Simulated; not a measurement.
Ru2(CO)6Se2 (Ru₂C₆Se₂O₆): single points at one geometry.

```yaml
crystal:
  periodic: [false, false, false]
  atoms:
    - {symbol: Ru, position_ang: [0.880024, -0.826070, -0.749399]}
    - {symbol: C, position_ang: [2.239773, -1.842814, -1.627736]}
    - {symbol: O, position_ang: [3.025374, -2.472345, -2.183077]}
    - {symbol: C, position_ang: [-0.018714, -0.208787, -2.276898]}
    - {symbol: O, position_ang: [-0.564727, 0.191478, -3.208363]}
    - {symbol: C, position_ang: [-0.339944, -2.219818, -0.447124]}
    - {symbol: O, position_ang: [-1.085444, -3.072350, -0.238865]}
    - {symbol: Ru, position_ang: [-0.208812, 0.964973, 1.021618]}
    - {symbol: C, position_ang: [-1.613009, -0.129076, 1.616016]}
    - {symbol: O, position_ang: [-2.459701, -0.817732, 1.983214]}
    - {symbol: C, position_ang: [-0.254423, 2.254454, 2.432047]}
    - {symbol: O, position_ang: [-0.327304, 3.032223, 3.275638]}
    - {symbol: C, position_ang: [-1.285257, 1.882722, -0.211762]}
    - {symbol: O, position_ang: [-1.927609, 2.447518, -0.982700]}
    - {symbol: Se, position_ang: [2.109764, 1.269040, 0.013872]}
    - {symbol: Se, position_ang: [1.830020, -0.453425, 1.583510]}
basis:
  gaussian: {orbitals: def2-TZVP, fitting: {mean_field: def2-universal-jkfit}, initial_orbitals: start.molden}
hamiltonian: {xc: {name: BLYP}, dispersion: d4}
scf: {omitted_lower_state_checks: [starts]}
output: {forces: true, orbitals: {seedname: orbitals}}
```

The file start.molden holds the orbitals of an earlier run on this structure, at another level or in another basis.

```sh
$ dft run in.yaml --threads 2 --pin off --events-out ev --progress --plain --max-ram 32768MiB --backend cuda --devices 0, --max-vram 18GiB
```

It prints (some lines left out):

```
Functional definition: BLYP
1954 factors; integrals over basis functions are off by at most 1.0e0 eV
mean field evaluation 1: about -154383.2136 eV, gradient 2.8e1 eV
mean field evaluation 2: about -154384.1352 eV, gradient 9.2e-1 eV
mean field evaluation 4: about -154384.1477 eV, gradient 5.3e-2 eV
mean field -154384.14772147 eV, -5673.5127834302 hartree, gradient 5.7e-5 eV, S^2 0.000000; 0 other end points of the search recorded, 0 dependent functions left out
reference -154384.14826059 eV, -5673.5128032425 hartree; 92, 92 occupied and 456, 456 virtual orbitals, 1954 factors
Total energy: -154386.13595155 eV, -5673.5858495381 hartree
Atom 0 at     0.880024    -0.826070    -0.749399 Å, force     0.212207    -0.103984    -0.075683 eV/Å
Atom 1 at     2.239773    -1.842814    -1.627736 Å, force    -0.009934     0.023755     0.025163 eV/Å
Atom 2 at     3.025374    -2.472345    -2.183077 Å, force     0.392563    -0.303728    -0.264869 eV/Å
Atom 3 at    -0.018714    -0.208787    -2.276898 Å, force    -0.003917    -0.011588    -0.019051 eV/Å
Atom 4 at    -0.564727     0.191478    -3.208363 Å, force    -0.259446     0.193574    -0.442804 eV/Å
Atom 5 at    -0.339944    -2.219818    -0.447124 Å, force    -0.004512    -0.015936    -0.015535 eV/Å
Atom 6 at    -1.085444    -3.072350    -0.238865 Å, force    -0.355219    -0.405224     0.102705 eV/Å
Atom 7 at    -0.208812     0.964973     1.021618 Å, force     0.053027     0.158719     0.183182 eV/Å
Atom 8 at    -1.613009    -0.129076     1.616016 Å, force    -0.019318     0.006809     0.009493 eV/Å
Atom 9 at    -2.459701    -0.817732     1.983214 Å, force    -0.401343    -0.330465     0.175049 eV/Å
Atom 10 at    -0.254423     2.254454     2.432047 Å, force     0.018430    -0.022041    -0.021517 eV/Å
Atom 11 at    -0.327304     3.032223     3.275638 Å, force    -0.024245     0.380116     0.414040 eV/Å
Atom 12 at    -1.285257     1.882722    -0.211762 Å, force    -0.018964     0.011192     0.005980 eV/Å
Atom 13 at    -1.927609     2.447518    -0.982700 Å, force    -0.303300     0.268742    -0.369559 eV/Å
Atom 14 at     2.109764     1.269040     0.013872 Å, force     0.429869     0.492960    -0.234520 eV/Å
Atom 15 at     1.830020    -0.453425     1.583510 Å, force     0.294104    -0.342900     0.527926 eV/Å
Dipole moment:     0.397787     0.082335     0.161292 e Å
Checks for a lower state left out: starts
```

It took 9 s on 2 threads of AMD EPYC 7R13 on a shared host and a share (18 GiB) of an NVIDIA H100 80GB HBM3, peak host memory 1 GiB.

As the first input, with `gaussian: {orbitals: def2-TZVP, initial_orbitals: start.molden}`, `hamiltonian: {xc: pbe}`, `correlation: {method: rpa}` and without the key `output` (abridged; 14 s):

```
Functional definition: PBE
mean field -154349.20148758 eV, -5672.2285330222 hartree, gradient 6.6e-6 eV, S^2 0.000000
30 core orbitals not correlated: weight in the atoms' cores, before any rotation towards them, 1.000 or more for the frozen orbitals, at most 0.000 for the correlated occupied ones
Total energy: -154293.08293404 eV, -5670.1662142181 hartree
Checks for a lower state left out: starts
```

First input, but with `gaussian: {orbitals: STO-3G}`, `hamiltonian: {xc: hf}`, `output: {orbitals: {seedname: orbitals}}` (abridged; 13 s, on the CPU threads alone):

```
Functional definition: HF
mean field -386681.62370708 eV, -14210.2875690168 hartree, gradient 1.9e-5 eV, S^2 0.000000
Total energy: -386681.62370708 eV, -14210.2875690168 hartree
Checks for a lower state left out: starts
```

First input, but with `hamiltonian: {xc: {name: CAM-B3LYP}, dispersion: d4}`, `output: {orbitals: {seedname: orbitals}}` (abridged; 12 s):

```
Functional definition: CAM-B3LYP
mean field -154381.03418920 eV, -5673.3983632298 hartree, gradient 1.7e-5 eV, S^2 0.000000
Total energy: -154381.94997244 eV, -5673.4320176429 hartree
Checks for a lower state left out: starts
```

Geometry: r2SCAN-D4/def2-SVP.

In the def2 sets Ru takes a core potential, while STO-3G treats all electrons; there is no spin–orbit coupling. Correlated methods freeze 30 core orbitals; core or outer-core shells of Ru, Se are correlated, in sets that lack core-valence functions. Single mean-field runs in def2-TZVP are fitted with def2-universal-jkfit. The restricted singlet is unstable towards broken spin symmetry in Hartree–Fock (as tested in another run); at BLYP-D4/def2-TZVP, RPA@PBE/def2-TZVP, HF/STO-3G, CAM-B3LYP-D4/def2-TZVP this wasn't settled.
